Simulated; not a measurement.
Values are calculated unless marked as measured or tabulated.
The rutherfordium ion Rf4+, 100 electrons, occupied as [Rn] 5f13.5 6d0.5 (fractional occupations, a model configuration). Level of theory: Dirac Kohn-Sham, LDA (Slater exchange, Perdew-Wang correlation), spin-unpolarised, spherical densities, finite nucleus; open shells are shared between the two j in proportion to 2j + 1; Fermi nuclear charge, rms radius 5.95 fm (estimated from 0.836 A^(1/3) + 0.57 fm) (a radial shooting solver on a logarithmic mesh with Libxc functionals).

Normalised radial functions P(r) = r R(r) (large component), r in bohr:

r,6p1/2,6p3/2
0.0008861,0.0223,0.0017
0.001191,0.0284,0.0028
0.001615,0.0365,0.0048
0.002188,0.0473,0.0082
0.002966,0.0616,0.0138
0.003987,0.0800,0.0226
0.005404,0.1044,0.0367
0.007324,0.1345,0.0579
0.009926,0.1687,0.0878
0.01345,0.2006,0.1255
0.01809,0.2166,0.1639
0.02451,0.1958,0.1892
0.03322,0.1118,0.1725
0.04502,-0.0432,0.0840
0.06053,-0.2166,-0.0714
0.08203,-0.2942,-0.2276
0.1112,-0.1332,-0.2297
0.1507,0.2195,0.0135
0.2042,0.4058,0.3144
0.2745,0.0967,0.2766
0.3721,-0.4625,-0.1860
0.5043,-0.4973,-0.5173
0.6834,0.2153,-0.1679
0.9189,0.9277,0.5477
1.245,1.0388,0.9687
1.688,0.6533,0.8283
2.287,0.2457,0.4256
3.1,0.0507,0.1262
4.168,0.0052,0.0200
5.648,0.0002,0.0012

6p1/2: eigenvalue -90.424 eV, 4 radial nodes at r = 0.0418, 0.126, 0.289, 0.634 bohr, <r> = 1.24 bohr, 90 % of the charge inside 1.77 bohr. 6p3/2: eigenvalue -68.705 eV, 4 radial nodes at r = 0.0534, 0.149, 0.335, 0.735 bohr, <r> = 1.48 bohr, 90 % of the charge inside 2.12 bohr.

Timing: the calculation behind this needed 0.17 s on one thread (processor not recorded).
